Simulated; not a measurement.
# A basis-limit estimate, worked out

An elementary step of CH5Cl2NSi, singlet (CH₅N ([CH3][NH2]) + SiCl₂ → CH₅Cl₂NSi ([CH3][NH][SiH]([Cl])[Cl]); bonds formed: Si1–H4; dative contacts that become bonds: Si1–N5; bonds broken: H4–N5). “Start” is the structure reached by relaxing down from the saddle towards the reactants; PBE0-D4/def2-TZVP structures. The saddle:

Si1  (-0.318, -1.485, -0.417)
Cl2  (1.554, -2.153, 0.206)
Cl3  (-0.382, -1.780, -2.470)
H4  (-1.440, -0.426, 0.040)
N5  (-0.314, 0.349, -0.363)
C6  (0.195, 1.028, 0.815)
H7  (-0.270, 0.894, -1.219)
H8  (1.281, 1.142, 0.774)
H9  (-0.039, 0.422, 1.696)
H10  (-0.268, 2.009, 0.938)
(Å)

Basis: def2-TZVPP and def2-QZVPP; cores frozen in the correlated methods.

Energies in eV:

| quantity | saddle | start |
| --- | --- | --- |
| Hartree–Fock, triple zeta (X = 3) | -35462.72223 | -35465.31833 |
| Hartree–Fock, quadruple zeta (X = 4) | -35463.79791 | -35466.37881 |
| MP2 correlation, X = 3 | -24.88046 | -24.19908 |
| MP2 correlation, X = 4 | -26.95631 | -26.27089 |
| CCSD(T) correlation, X = 3 | -27.48676 | -26.89799 |

**Question.** Work out the barrier at the basis limit: extrapolate Hartree–Fock as E(X) = E∞ + A exp(−7.88 √X) and the MP2 correlation as E(X) = E∞ + B X^−2.97 (the exponents that Neese and Valeev fitted for def2-TZVPP and QZVPP), then add CCSD(T) − MP2 in triple zeta.

**Answer.** Each step is linear, so take the differences first (saddle − start): Hartree–Fock 2.59610 (X = 3) and 2.58090 (X = 4); MP2 correlation -0.68138 and -0.68542; CCSD(T) correlation -0.58877.
Two points give E∞ = E(4) + w [E(4) − E(3)], with w = 1/(exp(7.88 (2 − √3)) − 1) = 0.1377 for Hartree–Fock and w = 1/((4/3)^2.97 − 1) = 0.7407 for the correlation.
Hartree–Fock: 2.58090 + 0.1377 × (-0.01520) = 2.5788 eV.
MP2 correlation: -0.68542 + 0.7407 × (-0.00404) = -0.6884 eV.
CCSD(T) − MP2: -0.58877 − (-0.68138) = 0.0926 eV.
Sum: 2.5788 + (-0.6884) + 0.0926 = 1.9830 eV, or 45.73 kcal/mol. Plain CCSD(T) in triple zeta gives 2.0073 eV, so the larger basis shifts the result by -0.0243 eV.

The T1 diagnostic stays at or below 0.013. The restricted Hartree–Fock reference is unstable towards an unrestricted one at one or more of these structures.

Losses and insertions of silylenes and their heavier kin drive the gas-phase chemistry of silicon and germanium vapour deposition.

Labels in which every atom is bracketed show which atoms are joined, not bond orders.

For scale, one of the runs: CCSD(T)/def2-TZVPP, 258 basis functions, launched by `dft run in.yaml --threads 8 --pin off --events-out ev --progress --plain --max-ram 19148MiB`. The run took 25 s on 8 CPU threads of an AMD EPYC 9R45 (shared host), with 5.6 GiB of host memory at its peak.
